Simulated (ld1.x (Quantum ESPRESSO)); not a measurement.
# Building the TM potential for polonium (PW91, fully relativistic).

ld1.x (Quantum ESPRESSO) 7.5 was run on this input:

```
&input
   title='Po', zed=84., rel=2, dft='PW91', iswitch=3,
   config='[Xe] 4f14 5d10 6s2 6p4', rel_dist='average',
   nld=5, rlderiv=1.90, eminld=-10.0, emaxld=5.0, deld=0.04
 /
 &inputp
   pseudotype=2, tm=.true., lloc=-1, rcloc=1.35,
   nlcc=.true.,
   file_pseudopw='Po.UPF', file_wfcaegen='ae.wfc', file_wfcncgen='nc.wfc', file_beta='beta', file_chi='chi'
 /
3
6S  1  0   2.00   0.00  1.75  1.75  0.0
5P  2  1   6.00   0.00  1.40  1.40  0.0
5D  3  2  10.00   0.00  1.50  1.50  0.0
 &test
   configts(1)='5p6 5d10 6s2 6p4'
 /
```

Command:

```bash
ld1.x < Po.in > Po.out
```

Resulting log (shortened: banner, matrices, multipoles, cross overlaps and the repeated all-electron block are left out):

```
Program LD1 v.7.5
     --------------------------- All-electron run ----------------------------

     Po
     dirac relativistic calculation

     atomic number is 84.00
     dft =PW91   lsd =0 sic =0 latt =0  beta=0.20 tr2=1.0E-14
     Exchange-correlation= PW91
                           (   1   4   2   2   0   0   0)
     mesh =1283 r(mesh) =  98.90732 a.u. xmin = -7.00 dx = 0.01250
     1 Ry =  13.60569312 eV, c = 137.03599908

     n l j   nl                  e(Ry)          e(Ha)          e(eV)
     Spin orbit split results
     1 0 0.5 1S 1( 2.00)     -6844.2960     -3422.1480    -93121.3911
     2 0 0.5 2S 1( 2.00)     -1234.0935      -617.0468    -16790.6981
     2 1 0.5 2P 1( 2.00)     -1186.0876      -593.0438    -16137.5435
     2 1 1.5 2P 1( 4.00)     -1005.4538      -502.7269    -13679.8957
     3 0 0.5 3S 1( 2.00)      -299.4555      -149.7277     -4074.2990
     3 1 0.5 3P 1( 2.00)      -277.7771      -138.8886     -3779.3502
     3 1 1.5 3P 1( 4.00)      -237.1929      -118.5964     -3227.1736
     4 0 0.5 4S 1( 2.00)       -69.6266       -34.8133      -947.3178
     4 1 0.5 4P 1( 2.00)       -60.1638       -30.0819      -818.5702
     4 1 1.5 4P 1( 4.00)       -50.0936       -25.0468      -681.5583
     3 2 1.5 3D 1( 4.00)      -201.8616      -100.9308     -2746.4676
     3 2 2.5 3D 1( 6.00)      -193.2948       -96.6474     -2629.9094
     5 0 0.5 5S 1( 2.00)       -12.5905        -6.2952      -171.3023
     5 1 0.5 5P 1( 2.00)        -9.2608        -4.6304      -126.0003
     5 1 1.5 5P 1( 4.00)        -7.2633        -3.6316       -98.8217
     4 2 1.5 4D 1( 4.00)       -34.7523       -17.3762      -472.8292
     4 2 2.5 4D 1( 6.00)       -32.8741       -16.4371      -447.2753
     4 3 2.5 4F 1( 6.00)       -12.9218        -6.4609      -175.8107
     4 3 3.5 4F 1( 8.00)       -12.4824        -6.2412      -169.8320
     5 2 1.5 5D 1( 4.00)        -2.5816        -1.2908       -35.1246
     5 2 2.5 5D 1( 6.00)        -2.3286        -1.1643       -31.6823
     6 0 0.5 6S 1( 2.00)        -1.2404        -0.6202       -16.8770
     6 1 0.5 6P 1( 1.33)        -0.5488        -0.2744        -7.4669
     6 1 1.5 6P 1( 2.67)        -0.3701        -0.1850        -5.0350
     Averaged results
     1 0     1S 1( 2.00)     -6844.2960     -3422.1480    -93121.3911
     2 0     2S 1( 2.00)     -1234.0935      -617.0468    -16790.6981
     2 1     2P 1( 6.00)     -1065.6650      -532.8325    -14499.1116
     3 0     3S 1( 2.00)      -299.4555      -149.7277     -4074.2990
     3 1     3P 1( 6.00)      -250.7210      -125.3605     -3411.2325
     4 0     4S 1( 2.00)       -69.6266       -34.8133      -947.3178
     4 1     4P 1( 6.00)       -53.4503       -26.7252      -727.2289
     3 2     3D 1(10.00)      -196.7215       -98.3608     -2676.5327
     5 0     5S 1( 2.00)       -12.5905        -6.2952      -171.3023
     5 1     5P 1( 6.00)        -7.9291        -3.9646      -107.8812
     4 2     4D 1(10.00)       -33.6254       -16.8127      -457.4969
     4 3     4F 1(14.00)       -12.6707        -6.3354      -172.3943
     5 2     5D 1(10.00)        -2.4298        -1.2149       -33.0592
     6 0     6S 1( 2.00)        -1.2404        -0.6202       -16.8770
     6 1     6P 1( 4.00)        -0.4296        -0.2148        -5.8456

     final scf error:  6.0E-15 reached in  28 iterations

     Etot =  -44499.494975 Ry,  -22249.747488 Ha, -605446.472759 eV

     Ekin =   52306.645090 Ry,   26153.322545 Ha,  711668.161392 eV
     Encl = -113043.051895 Ry,  -56521.525947 Ha,-1538029.073767 eV
     Eh   =   17055.172270 Ry,    8527.586135 Ha,  232047.440067 eV
     Exc  =    -818.260441 Ry,    -409.130220 Ha,  -11133.000451 eV

     normalization and overlap integrals

     s(1S/1S) =  1.000000  <r> =   0.0155  <r2> =    0.0003  r(max) =   0.0095
     s(2S/2S) =  1.000000  <r> =   0.0646  <r2> =    0.0050  r(max) =   0.0554
     s(2P/2P) =  1.000000  <r> =   0.0529  <r2> =    0.0035  r(max) =   0.0410
     s(2P/2P) =  1.000000  <r> =   0.0621  <r2> =    0.0047  r(max) =   0.0483
     s(3S/3S) =  1.000000  <r> =   0.1681  <r2> =    0.0325  r(max) =   0.1563
     s(3P/3P) =  1.000000  <r> =   0.1587  <r2> =    0.0294  r(max) =   0.1450
     s(3P/3P) =  1.000000  <r> =   0.1754  <r2> =    0.0357  r(max) =   0.1603
     s(4S/4S) =  1.000000  <r> =   0.3698  <r2> =    0.1546  r(max) =   0.3479
     s(4P/4P) =  1.000000  <r> =   0.3704  <r2> =    0.1562  r(max) =   0.3479
     s(4P/4P) =  1.000000  <r> =   0.4053  <r2> =    0.1867  r(max) =   0.3797
     s(3D/3D) =  1.000000  <r> =   0.1521  <r2> =    0.0272  r(max) =   0.1248
     s(3D/3D) =  1.000000  <r> =   0.1571  <r2> =    0.0288  r(max) =   0.1296
     s(5S/5S) =  1.000000  <r> =   0.8098  <r2> =    0.7345  r(max) =   0.7552
     s(5P/5P) =  1.000000  <r> =   0.8593  <r2> =    0.8315  r(max) =   0.7840
     s(5P/5P) =  1.000000  <r> =   0.9470  <r2> =    1.0102  r(max) =   0.8665
     s(4D/4D) =  1.000000  <r> =   0.4079  <r2> =    0.1921  r(max) =   0.3703
     s(4D/4D) =  1.000000  <r> =   0.4189  <r2> =    0.2024  r(max) =   0.3797
     s(4F/4F) =  1.000000  <r> =   0.4261  <r2> =    0.2162  r(max) =   0.3309
     s(4F/4F) =  1.000000  <r> =   0.4321  <r2> =    0.2222  r(max) =   0.3351
     s(5D/5D) =  1.000000  <r> =   1.1532  <r2> =    1.5327  r(max) =   0.9818
     s(5D/5D) =  1.000000  <r> =   1.1935  <r2> =    1.6439  r(max) =   1.0067
     s(6S/6S) =  1.000000  <r> =   2.0581  <r2> =    4.7868  r(max) =   1.7890
     s(6P/6P) =  1.000000  <r> =   2.5397  <r2> =    7.4237  r(max) =   2.1047
     s(6P/6P) =  1.000000  <r> =   2.9527  <r2> =   10.1029  r(max) =   2.3850

     ------------------------ End of All-electron run ------------------------

     --------------------- Generating NC pseudopotential ---------------------

      Generating local potential from pseudized AE potential:
      Matching radius rcloc =   1.3500

      Local pseudo, rcloc= 1.342 Estimated cut-off energy=    13.99 Ry

      Computing core charge for nlcc:

       r > 0.67 : true rho core
       r < 0.67 : rho core = a sin(br)/r    a=  63.88  b=   3.90

      Integrated core pseudo-charge :  19.32

     Fully relativistic calculation: |psi|^2

     Wfc 6S LC norm =  0.99986736 SC norm =  0.00012683 missing  0.00000582

     Wfc 5P LC norm =  0.99929847 SC norm =  0.00070149 missing  0.00000004

     Wfc 5P LC norm =  0.99940871 SC norm =  0.00059103 missing  0.00000026

     Wfc 5D LC norm =  0.99959824 SC norm =  0.00040159 missing  0.00000017

     Wfc 5D LC norm =  0.99962286 SC norm =  0.00037436 missing  0.00000278

      Wfc   6S  rcut= 1.767  Using Troullier-Martins method

      Wfc   5P  rcut= 1.411  Using Troullier-Martins method

      Wfc   5P  rcut= 1.411  Using Troullier-Martins method

      Wfc   5D  rcut= 1.483  Using Troullier-Martins method

      Wfc   5D  rcut= 1.483  Using Troullier-Martins method

     ------------------- End of pseudopotential generation -------------------

     Computing logarithmic derivative in   1.89260
     Computing logarithmic derivative in   1.89260
     Computing the partial wave expansion
     R is outside the sphere for l=    0 j= 0.50
     R is outside the sphere for l=    1 j= 0.50
     R is outside the sphere for l=    1 j= 1.50
     R is outside the sphere for l=    2 j= 1.50
     R is outside the sphere for l=    2 j= 2.50

     ---------------------- Testing the pseudopotential ----------------------

     Po
     dirac relativistic calculation

     atomic number is 84.00   valence charge is 22.00
     dft =PW91   lsd =0 sic =0 latt =0  beta=0.20 tr2=1.0E-14
     mesh =1283 r(mesh) =  98.90732 xmin = -7.00 dx = 0.01250

     n l  j  nl             e AE (Ry)       e PS (Ry)    De AE-PS (Ry)
     2 1 0.5 5P   1( 2.00)       -9.26085       -9.26084       -0.00001
     2 1 1.5 5P   1( 4.00)       -7.26326       -7.26327        0.00001
     3 2 1.5 5D   1( 4.00)       -2.58161       -2.58161       -0.00000
     3 2 2.5 5D   1( 6.00)       -2.32861       -2.32864        0.00004
     1 0 0.5 6S   1( 2.00)       -1.24044       -1.24045        0.00001
     3 1 0.5 6P   1( 1.33)       -0.54881       -0.52846       -0.02034  !
     3 1 1.5 6P   1( 2.67)       -0.37007       -0.37821        0.00814  !

     eps = 8.4E-15  iter = 12

     Etot =  -44499.494975 Ry,  -22249.747488 Ha, -605446.472759 eV
     Etotps =  -430.391106 Ry,    -215.195553 Ha,   -5855.769306 eV

     Ekin =     132.033892 Ry,      66.016946 Ha,    1796.412616 eV
     Encl =    -804.350196 Ry,    -402.175098 Ha,  -10943.741928 eV
     Ehrt =     311.681756 Ry,     155.840878 Ha,    4240.646324 eV
     Ecxc =     -89.721737 Ry,     -44.860868 Ha,   -1220.726416 eV
     (Ecc =     -49.118209 Ry,     -24.559104 Ha,    -668.287275 eV)
     Epseu=      19.965179 Ry,       9.982589 Ha,     271.640098 eV

     ---------------------- End of pseudopotential test ----------------------
```

Note: ghost state, extra bound levels that the all-electron valence spectrum of the same l lacks: s at -209.0 eV. A true bound ghost makes a file unfit for plane-wave use. The potential misses its own reference levels by up to 0.3 eV. ld1.x takes every shell without a wave as core, so the model core holds the 6p electrons as well and exchange and correlation see them twice. This cancels in the reference configuration, but the file is broken for other ones, and its errors say nothing about a proper core correction.

Generation and configuration tests took about 3.6 s on one core of a shared server CPU.

Transferability test of the new file with ld1.x, input:

```
&input
   title='Po', zed=84., rel=2, dft='PW91', iswitch=2,
   config='[Xe] 4f14 5d10 6s2 6p4', rel_dist='average'
 /
 &test
   file_pseudo='Po.UPF', nconf=8,
   configts(1)='5p6 5d10 6s2 6p4',
   configts(2)='5p6 5d10 6s2 6p3',
   configts(3)='5p6 5d10 6s2 6p2',
   configts(4)='5p6 5d10 6s2 6p1',
   configts(5)='5p5 5d10 6s2 6p4',
   configts(6)='5p6 5d9 6s2 6p5',
   configts(7)='5p6 5d10 6s1 6p4',
   configts(8)='5p6 5d10 6s2 6p4.3'
 /
```

```bash
ld1.x < Po.test.in > Po.test.out
```

Pseudopotential blocks of its output, shortened (energy terms left out):

```
     ---------------------- Testing the pseudopotential ----------------------

     n l  j  nl             e AE (Ry)       e PS (Ry)    De AE-PS (Ry)
     2 1 0.5 5P   1( 2.00)       -9.26085       -9.26084       -0.00001
     2 1 1.5 5P   1( 4.00)       -7.26326       -7.26327        0.00001
     3 2 1.5 5D   1( 4.00)       -2.58161       -2.58161       -0.00000
     3 2 2.5 5D   1( 6.00)       -2.32861       -2.32864        0.00004
     1 0 0.5 6S   1( 2.00)       -1.24044       -1.24045        0.00001
     3 1 0.5 6P   1( 1.33)       -0.54881       -0.52846       -0.02034  !
     3 1 1.5 6P   1( 2.67)       -0.37007       -0.37821        0.00814  !

     eps = 7.8E-15  iter = 12

     Etot =  -44499.494974 Ry,  -22249.747487 Ha, -605446.472747 eV
     Etotps =  -430.391106 Ry,    -215.195553 Ha,   -5855.769308 eV

     ---------------------- End of pseudopotential test ----------------------

          ---------------------- Testing the pseudopotential ----------------------

     n l  j  nl             e AE (Ry)       e PS (Ry)    De AE-PS (Ry)
     2 1 0.5 5P   1( 2.00)       -9.89449       -9.90418        0.00970  !
     2 1 1.5 5P   1( 4.00)       -7.89658       -7.90555        0.00897  !
     3 2 1.5 5D   1( 4.00)       -3.21245       -3.22040        0.00795  !
     3 2 2.5 5D   1( 6.00)       -2.95872       -2.96662        0.00789  !
     1 0 0.5 6S   1( 2.00)       -1.83503       -1.84476        0.00973  !
     3 1 0.5 6P   1( 1.00)       -1.10983       -1.09951       -0.01032  !
     3 1 1.5 6P   1( 2.00)       -0.90240       -0.92685        0.02445  !

     eps = 3.6E-15  iter = 13

     Etot =  -44498.800617 Ry,  -22249.400309 Ha, -605437.025541 eV
     Etotps =  -429.691228 Ry,    -214.845614 Ha,   -5846.246991 eV
     dEtot_ae =       0.694357 Ry
     dEtot_ps =       0.699877 Ry,   Delta E=      -0.005521 Ry

     ---------------------- End of pseudopotential test ----------------------

          ---------------------- Testing the pseudopotential ----------------------

     n l  j  nl             e AE (Ry)       e PS (Ry)    De AE-PS (Ry)
     2 1 0.5 5P   1( 2.00)      -10.61761      -10.63726        0.01965  !
     2 1 1.5 5P   1( 4.00)       -8.61888       -8.63667        0.01779  !
     3 2 1.5 5D   1( 4.00)       -3.92990       -3.94535        0.01544  !
     3 2 2.5 5D   1( 6.00)       -3.67491       -3.69019        0.01527  !
     1 0 0.5 6S   1( 2.00)       -2.49794       -2.51904        0.02109  !
     3 1 0.5 6P   1( 0.67)       -1.73501       -1.73692        0.00191
     3 1 1.5 6P   1( 1.33)       -1.49727       -1.54142        0.04416  !

     eps = 8.6E-15  iter = 12

     Etot =  -44497.531043 Ry,  -22248.765521 Ha, -605419.752101 eV
     Etotps =  -428.400430 Ry,    -214.200215 Ha,   -5828.684782 eV
     dEtot_ae =       1.963931 Ry
     dEtot_ps =       1.990676 Ry,   Delta E=      -0.026745 Ry

     ---------------------- End of pseudopotential test ----------------------

          ---------------------- Testing the pseudopotential ----------------------

     n l  j  nl             e AE (Ry)       e PS (Ry)    De AE-PS (Ry)
     2 1 0.5 5P   1( 2.00)      -11.41186      -11.44107        0.02921  !
     2 1 1.5 5P   1( 4.00)       -9.41166       -9.43751        0.02585  !
     3 2 1.5 5D   1( 4.00)       -4.71508       -4.73713        0.02205  !
     3 2 2.5 5D   1( 6.00)       -4.45823       -4.48003        0.02180  !
     1 0 0.5 6S   1( 2.00)       -3.21103       -3.24547        0.03443  !
     3 1 0.5 6P   1( 0.33)       -2.40821       -2.42470        0.01649  !
     3 1 1.5 6P   1( 0.67)       -2.13897       -2.20618        0.06721  !

     eps = 4.6E-15  iter = 10

     Etot =  -44495.631938 Ry,  -22247.815969 Ha, -605393.913465 eV
     Etotps =  -426.461342 Ry,    -213.230671 Ha,   -5802.302153 eV
     dEtot_ae =       3.863036 Ry
     dEtot_ps =       3.929763 Ry,   Delta E=      -0.066727 Ry

     ---------------------- End of pseudopotential test ----------------------

          ---------------------- Testing the pseudopotential ----------------------

     n l  j  nl             e AE (Ry)       e PS (Ry)    De AE-PS (Ry)
     2 1 0.5 5P   1( 1.67)      -10.44815      -10.46859        0.02044  !
     2 1 1.5 5P   1( 3.33)       -8.41032       -8.42504        0.01472  !
     3 2 1.5 5D   1( 4.00)       -3.64243       -3.64709        0.00466
     3 2 2.5 5D   1( 6.00)       -3.37325       -3.37710        0.00385
     1 0 0.5 6S   1( 2.00)       -2.00773       -1.99873       -0.00900  !
     3 1 0.5 6P   1( 1.33)       -1.23225       -1.20980       -0.02245  !
     3 1 1.5 6P   1( 2.67)       -0.99523       -1.01724        0.02201  !

     eps = 6.3E-15  iter = 18

     Etot =  -44490.996975 Ry,  -22245.498488 Ha, -605330.851581 eV
     Etotps =  -421.884439 Ry,    -210.942219 Ha,   -5740.030208 eV
     dEtot_ae =       8.497999 Ry
     dEtot_ps =       8.506667 Ry,   Delta E=      -0.008668 Ry

     ---------------------- End of pseudopotential test ----------------------

          ---------------------- Testing the pseudopotential ----------------------

     n l  j  nl             e AE (Ry)       e PS (Ry)    De AE-PS (Ry)
     2 1 0.5 5P   1( 2.00)       -9.67170       -9.66762       -0.00408
     2 1 1.5 5P   1( 4.00)       -7.65175       -7.64900       -0.00275
     3 2 1.5 5D   1( 3.60)       -2.91515       -2.91255       -0.00260
     3 2 2.5 5D   1( 5.40)       -2.65165       -2.64918       -0.00247
     1 0 0.5 6S   1( 2.00)       -1.37924       -1.37028       -0.00896  !
     3 1 0.5 6P   1( 1.67)       -0.64108       -0.61138       -0.02970  !
     3 1 1.5 6P   1( 3.33)       -0.43463       -0.44069        0.00607  !

     eps = 7.1E-15  iter = 13

     Etot =  -44497.367908 Ry,  -22248.683954 Ha, -605417.532538 eV
     Etotps =  -428.261560 Ry,    -214.130780 Ha,   -5826.795359 eV
     dEtot_ae =       2.127066 Ry
     dEtot_ps =       2.129546 Ry,   Delta E=      -0.002480 Ry

     ---------------------- End of pseudopotential test ----------------------

          ---------------------- Testing the pseudopotential ----------------------

     n l  j  nl             e AE (Ry)       e PS (Ry)    De AE-PS (Ry)
     2 1 0.5 5P   1( 2.00)      -10.02021      -10.00986       -0.01034  !
     2 1 1.5 5P   1( 4.00)       -8.02097       -8.01440       -0.00657  !
     3 2 1.5 5D   1( 4.00)       -3.32940       -3.32852       -0.00088
     3 2 2.5 5D   1( 6.00)       -3.07409       -3.07405       -0.00004
     1 0 0.5 6S   1( 1.00)       -1.90933       -1.91766        0.00833  !
     3 1 0.5 6P   1( 1.33)       -1.17025       -1.15436       -0.01589  !
     3 1 1.5 6P   1( 2.67)       -0.95346       -0.97343        0.01997  !

     eps = 5.7E-15  iter = 18

     Etot =  -44497.926982 Ry,  -22248.963491 Ha, -605425.139130 eV
     Etotps =  -428.819020 Ry,    -214.409510 Ha,   -5834.379995 eV
     dEtot_ae =       1.567992 Ry
     dEtot_ps =       1.572085 Ry,   Delta E=      -0.004094 Ry

     ---------------------- End of pseudopotential test ----------------------

          ---------------------- Testing the pseudopotential ----------------------

     n l  j  nl             e AE (Ry)       e PS (Ry)    De AE-PS (Ry)
     2 1 0.5 5P   1( 2.00)       -9.09323       -9.09046       -0.00277
     2 1 1.5 5P   1( 4.00)       -7.09566       -7.09305       -0.00260
     3 2 1.5 5D   1( 4.00)       -2.41437       -2.41196       -0.00241
     3 2 2.5 5D   1( 6.00)       -2.16148       -2.15913       -0.00235
     1 0 0.5 6S   1( 2.00)       -1.08031       -1.07769       -0.00263
     3 1 0.5 6P   1( 1.43)       -0.39735       -0.37439       -0.02296  !
     3 1 1.5 6P   1( 2.87)       -0.22677       -0.23068        0.00391

     eps = 1.8E-15  iter = 14

     Etot =  -44499.601737 Ry,  -22249.800868 Ha, -605447.925327 eV
     Etotps =  -430.496897 Ry,    -215.248448 Ha,   -5857.208668 eV
     dEtot_ae =      -0.106763 Ry
     dEtot_ps =      -0.105791 Ry,   Delta E=      -0.000972 Ry

     ---------------------- End of pseudopotential test ----------------------
```
